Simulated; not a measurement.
Question: Es0.5+, configuration [Rn] 5f9.5 6d1 7s2 (fractional occupations, a model configuration). Calculated with a radial shooting solver on a logarithmic mesh with Libxc functionals: scalar-relativistic Kohn-Sham, PBEsol, spin-unpolarised, spherical densities, point nucleus. Some entries of the table are withheld. Estimate them.

orbital,occ.,eigenvalue (eV),<1/r> (bohr^-1)
1s,2,-139343.9,(1)
2s,2,-26823.41,(2)
2p,6,-21610.08,26.55
3s,2,-6935.826,12.21
3p,6,-5514.935,10.31
3d,10,-4430.514,9.473
4s,2,-1848.485,(3)
4p,6,-1386.446,4.592
4d,10,-973.5455,4.143
4f,14,-553.2193,(4)
5s,2,-432.1018,(5)
5p,6,(6),2.099
5d,10,-143.3553,1.764
6s,2,-67.9308,1.058
6p,6,-32.8174,0.8190
5f,9.5,-14.9929,1.222
7s,2,-8.0485,0.3665
6d,1,-5.4705,0.4691

Answer: 
(1) 1s <1/r> (bohr^-1): 141.9
(2) 2s <1/r> (bohr^-1): 33.44
(3) 4s <1/r> (bohr^-1): 5.347
(4) 4f <1/r> (bohr^-1): 3.805
(5) 5s <1/r> (bohr^-1): 2.470
(6) 5p eigenvalue (eV): -284.2898

Cost: the calculation behind this took 0.16 s of wall time on one thread (processor not recorded).
